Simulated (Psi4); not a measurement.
Intended: GeS (SMILES [S]=[Ge]), singlet, geometry from GFN2-xTB, Psi4 with PBE0/def2-SVP.

The Psi4 input:
```
memory 2 GB

molecule mol {
0 1
  Ge   -0.000000   -0.000000   -0.678348
  S     0.000000    0.000000    1.356695
}

set basis def2-svp
set reference rks

single_point('pbe0')
print_variables()
```

The log (banner, timings and long lists left out):

```
Traceback (most recent call last):
  File "psi4", line 375, in <module>
  File "<string>", line 23, in <module>

NameError: name 'single_point' is not defined

Printing out the relevant lines from the Psithon --> Python processed input file:
      S     0.000000    0.000000    1.356695
    ""","mol")
    core.IO.set_default_namespace("mol")
    core.set_global_option("BASIS", "def2-svp")
    core.set_global_option("REFERENCE", "rks")
--> single_point('pbe0')
    print_variables()

!-------------------------------------!
!                                     !
!  name 'single_point' is not defined !
!                                     !
!-------------------------------------!
```

**Question.** Find the mistake and give the fix.

**Answer.** The driver's name is misspelt. The program stops before any SCF cycle: `NameError: name 'single_point' is not defined`. Mend: energy(...).
```diff
-single_point('pbe0')
+energy('pbe0')
 print_variables()
```
The mended run converges to -2474.43933 Eh.
